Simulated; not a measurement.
Results of a calculation; reference values are marked as such.
Eu XXVII, configuration [Kr] 4d1. Code: a radial shooting solver on a logarithmic mesh with Libxc functionals. Model: scalar-relativistic Kohn-Sham, PBE, spin-polarised, spherical densities, finite nucleus; open shells are filled with parallel spins first (spin-orbit coupling, left out, can overturn this in heavy ions); Fermi nuclear charge, rms radius 5.1115 fm.

Normalised radial functions P(r) = r R(r), r in bohr:

r	3d down	4s up	4p up
0.0008982	0.0000	0.1032	0.0023
0.001298	0.0000	0.1392	0.0044
0.001875	0.0001	0.1853	0.0083
0.002709	0.0003	0.2421	0.0155
0.003914	0.0007	0.3072	0.0290
0.00561	0.0020	0.3715	0.0531
0.008106	0.0054	0.4207	0.0967
0.01171	0.0145	0.4216	0.1708
0.01692	0.0380	0.3280	0.2874
0.02445	0.0958	0.0958	0.4469
0.03505	0.2237	-0.2582	0.6088
0.05063	0.4901	-0.6091	0.6704
0.07316	0.9545	-0.6345	0.4432
0.1057	1.5801	-0.0582	-0.1751
0.1527	2.1006	0.8056	-0.8644
0.2189	2.0870	0.8825	-0.8209
0.3163	1.4005	-0.3853	0.3501
0.457	0.5486	-1.6103	1.5285
0.6603	0.1013	-1.2609	1.3092
0.954	0.0064	-0.3423	0.4095
1.367	0.0001	-0.0280	0.0409

3d down: eigenvalue -1951.6 eV, 0 radial nodes, <r> = 0.223 bohr, 90 % of the charge inside 0.346 bohr. 4s up: eigenvalue -1086.9 eV, 3 radial nodes at r = 0.0272, 0.108, 0.289 bohr, <r> = 0.520 bohr, 90 % of the charge inside 0.736 bohr. 4p up: eigenvalue -989.33 eV, 2 radial nodes at r = 0.0969, 0.290 bohr, <r> = 0.535 bohr, 90 % of the charge inside 0.764 bohr.

Timing: the calculation behind this needed 0.15 s (wall time) on one thread (processor not recorded).
